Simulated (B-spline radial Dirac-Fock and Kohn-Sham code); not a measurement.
## Cm⁹²⁺: scattering cross sections and density moments

System: the Cm⁹²⁺ ion in the configuration [He] 2s2.

Input of the calculation (task.json; shells as n, l, electrons):

```json
{"items": [{
  "Z": 96,
  "q": 92,
  "cfg": [[1, 0, 2], [2, 0, 2]],
  "A": 247,
  "rrms": 5.8153,
  "do": ["scatter"],
  "s": [0.0, 0.05, 0.1, 0.15, 0.2, 0.25, 0.3, 0.35, 0.4, 0.45, 0.5, 0.6, 0.7, 0.8, 0.9, 1.0, 1.1, 1.2, 1.4, 1.6, 1.8, 2.0, 2.5, 3.0, 3.5, 4.0, 5.0, 6.0],
  "pz": [0, 0.1, 0.2, 0.3, 0.4, 0.5, 0.6, 0.8, 1.0, 1.2, 1.4, 1.6, 1.8, 2.0, 2.5, 3.0, 4.0, 5.0, 7.0, 10.0, 15.0, 20.0, 30.0, 40.0, 60.0, 100.0],
  "hv_scatter": [8047.8, 10000, 17479.3, 20000, 50000, 100000, 500000, 1000000]
}]}
```

Launch: `python xray_run.py task.json out`

Method: Dirac-Fock orbitals of the configuration average with a finite nucleus. Computed with a B-spline atomic structure program.

```
Sum of ⟨r⟩                          : 0.1276 bohr
Sum of ⟨r²⟩                         : 0.006763 bohr²
Sum of ⟨1/r⟩                        : 335.89 per bohr
Langevin diamagnetic susceptibility : -0.00536 × 10⁻⁶ cm³/mol
Lamb shielding (α²/3)Σ⟨1/r⟩         : 5962 ppm
```

Coherent scattering is the Thomson cross section weighted by f₀², without anomalous dispersion; incoherent scattering is Klein-Nishina weighted by S. The Lamb formula is the non-relativistic shielding expression. Electron correlation is left out. A dash stands where the photon energy is too low for the impulse approximation behind that column.

| hν (keV) | coherent (b) | incoherent (b) | incoherent per electron (b) |
| --- | --- | --- | --- |
| 8.0478 | 10.59 | – | – |
| 10 | 10.56 | – | – |
| 17.4793 | 10.39 | – | – |
| 20 | 10.31 | – | – |
| 50 | 8.858 | – | – |
| 100 | 6.018 | – | – |
| 500 | 1.028 | 0.8830 | 0.221 |
| 1000 | 0.3317 | 0.7456 | 0.186 |

Incoherent scattering overtakes coherent scattering between 500 and 1000 keV.
